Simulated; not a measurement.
Results of a calculation; reference values are marked as such.
All-electron atom: Lr LXXXIV in [Ar] 3d2.

Level of theory: non-relativistic Kohn-Sham, LB94 model potential, spin-polarised, spherical densities, point nucleus; open shells are filled with parallel spins first (spin-orbit coupling, left out, can overturn this in heavy ions); relativity is left out, which matters for an element this heavy (a radial shooting solver on a logarithmic mesh with Libxc functionals).

Energy parts (Ry):
part                    energy
kinetic             50008.5492
electron-nucleus  -104078.5935
Hartree              4575.4193
(The LB94 potential has no energy functional, so no total or exchange-correlation energy is given.)

Orbitals (lengths in bohr, moments of r in powers of bohr; r(90%) holds 90 % of the orbital's charge):
\begin{tabular}{lrrr}
orbital & occ. & eigenvalue (Ry) & r(90%) \\ \hline
1s up & 1 & -9891.377 & 0.0260 \\
1s down & 1 & -9891.426 & 0.0260 \\
2s up & 1 & -2183.003 & 0.0925 \\
2s down & 1 & -2182.832 & 0.0924 \\
2p up & 3 & -2140.684 & 0.0820 \\
2p down & 3 & -2140.690 & 0.0819 \\
3s up & 1 & -893.1948 & 0.206 \\
3s down & 1 & -891.7853 & 0.206 \\
3p up & 3 & -875.4121 & 0.198 \\
3p down & 3 & -873.8788 & 0.198 \\
3d up & 2 & -846.8577 & 0.174 \\
3d down & 0 & -845.3901 & 0.174 \\
\end{tabular}

The highest occupied level is 3d up at -11522.1 eV. Summed over all electrons, <r^2> = 0.2289 bohr^2, which gives a Langevin (diamagnetic) susceptibility term of -0.181 x 10^-6 cm^3/mol. The density falls to 0.001 e/bohr^3 at r = 0.44 bohr. The spin density at the nucleus is 2.63 e/bohr^3 (1s 3.17, 2s -32.48, 3s 31.95). The electron density at the nucleus is 7.889e+05 e/bohr^3.

Cost: the run behind this took 0.09 s of wall time on one thread (processor not recorded).
